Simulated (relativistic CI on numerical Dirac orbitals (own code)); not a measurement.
Inner-shell lines of I XXIV

These numbers are calculated, not measured: Dirac-Coulomb-Breit CI, orbitals from a KLI potential per configuration, model QED, unscaled Slater integrals (own radial code, finite nucleus).

Configurations in the expansion (outside the closed core 1s2 2s2 3s2 3p6 3d10): 2p⁶4s², 2p⁵4s²4d, 2p⁵4s²5s, 2p⁵4s²5d, 2p⁵4s4p5d, 2p⁶4s4p, 2p⁵4s4p5s. Levels of other configurations are missing.

The table holds the strongest lines. The upper levels have an inner-shell vacancy. Auger decay, open to those above the ionisation limit, is not computed, and radiative decays to configurations outside the model are missing too. Absolute energies can be off by a few tenths of a per cent, so close lines can change order. LS names give the leading component, which can be well under half, for lower levels too. Brackets number the levels in order of energy.

```tsv
E (eV)	Upper	Lower	A (s⁻¹)	gA (s⁻¹)
4665.4	2p⁵4s²4d ¹P°1 [13]	2p⁶4s² ¹S0 [1]	1.04e+14	3.13e+14
4911.2	2p⁵4s4p5d ¹D2 [121]	2p⁶4s4p ¹P°1 [5]	5.54e+12	2.77e+13
4911.6	2p⁵4s4p5d ³P0 [74]	2p⁶4s4p ³P°1 [3]	4.33e+13	4.33e+13
4911.9	2p⁵4s4p5d ³D1 [61]	2p⁶4s4p ³P°0 [2]	2.54e+13	7.61e+13
4912.1	2p⁵4s4p5d ³D3 [100]	2p⁶4s4p ³P°2 [4]	4.91e+12	3.44e+13
4912.1	2p⁵4s4p5d ¹P1 [124]	2p⁶4s4p ¹P°1 [5]	1.04e+13	3.11e+13
4912.6	2p⁵4s4p5d ³D1 [78]	2p⁶4s4p ³P°1 [3]	4.30e+13	1.29e+14
4912.6	2p⁵4s4p5d ³D2 [79]	2p⁶4s4p ³P°1 [3]	4.18e+13	2.09e+14
4912.8	2p⁵4s4p5d ³P2 [102]	2p⁶4s4p ³P°2 [4]	3.95e+13	1.98e+14
4912.9	2p⁵4s²5d ¹P°1 [39]	2p⁶4s² ¹S0 [1]	4.25e+13	1.28e+14
4912.9	2p⁵4s4p5d ³D1 [65]	2p⁶4s4p ³P°0 [2]	1.69e+13	5.07e+13
4913.5	2p⁵4s4p5d ³D1 [104]	2p⁶4s4p ³P°2 [4]	2.63e+13	7.90e+13
4913.5	2p⁵4s4p5d ¹P1 [129]	2p⁶4s4p ¹P°1 [5]	2.88e+13	8.64e+13
4913.5	2p⁵4s4p5d ³D3 [105]	2p⁶4s4p ³P°2 [4]	1.92e+13	1.34e+14
4913.7	2p⁵4s4p5d ¹D2 [130]	2p⁶4s4p ¹P°1 [5]	5.44e+12	2.72e+13
4913.8	2p⁵4s4p5d ³D1 [107]	2p⁶4s4p ³P°2 [4]	1.75e+13	5.24e+13
4914.7	2p⁵4s4p5d ¹S0 [132]	2p⁶4s4p ¹P°1 [5]	4.73e+13	4.73e+13
4915.4	2p⁵4s4p5d ¹D2 [133]	2p⁶4s4p ¹P°1 [5]	2.73e+13	1.37e+14
4915.4	2p⁵4s4p5d ³D3 [110]	2p⁶4s4p ³P°2 [4]	1.70e+13	1.19e+14
4956.3	2p⁵4s²4d ³D°1 [72]	2p⁶4s² ¹S0 [1]	6.47e+13	1.94e+14
5205.3	2p⁵4s4p5d ³D2 [159]	2p⁶4s4p ³P°1 [3]	9.78e+12	4.89e+13
5205.4	2p⁵4s4p5d ³P1 [160]	2p⁶4s4p ³P°1 [3]	1.21e+13	3.64e+13
5205.5	2p⁵4s4p5d ³P0 [161]	2p⁶4s4p ³P°1 [3]	2.48e+13	2.48e+13
5205.8	2p⁵4s4p5d ³D1 [189]	2p⁶4s4p ¹P°1 [5]	1.60e+13	4.80e+13
5205.9	2p⁵4s4p5d ⁵F1 [155]	2p⁶4s4p ³P°0 [2]	1.98e+13	5.95e+13
5205.9	2p⁵4s4p5d ³D3 [174]	2p⁶4s4p ³P°2 [4]	9.28e+12	6.49e+13
5206.7	2p⁵4s4p5d ³P2 [177]	2p⁶4s4p ³P°2 [4]	1.99e+13	9.97e+13
5206.8	2p⁵4s²5d ³D°1 [147]	2p⁶4s² ¹S0 [1]	2.64e+13	7.93e+13
5207.7	2p⁵4s4p5d ³F2 [193]	2p⁶4s4p ¹P°1 [5]	2.08e+13	1.04e+14
5207.7	2p⁵4s4p5d ³P1 [181]	2p⁶4s4p ³P°2 [4]	2.28e+13	6.84e+13
5207.7	2p⁵4s4p5d ³D1 [195]	2p⁶4s4p ¹P°1 [5]	7.05e+12	2.12e+13
5208.0	2p⁵4s4p5d ³D3 [183]	2p⁶4s4p ³P°2 [4]	1.48e+13	1.04e+14
5208.5	2p⁵4s4p5d ³P0 [197]	2p⁶4s4p ¹P°1 [5]	2.61e+13	2.61e+13
5209.0	2p⁵4s4p5d ³D1 [166]	2p⁶4s4p ³P°1 [3]	8.16e+12	2.45e+13
5209.2	2p⁵4s4p5d ³D2 [167]	2p⁶4s4p ³P°1 [3]	1.08e+13	5.41e+13
```

Timing: the run behind this took 0.34 s of wall time on one thread (processor not recorded).
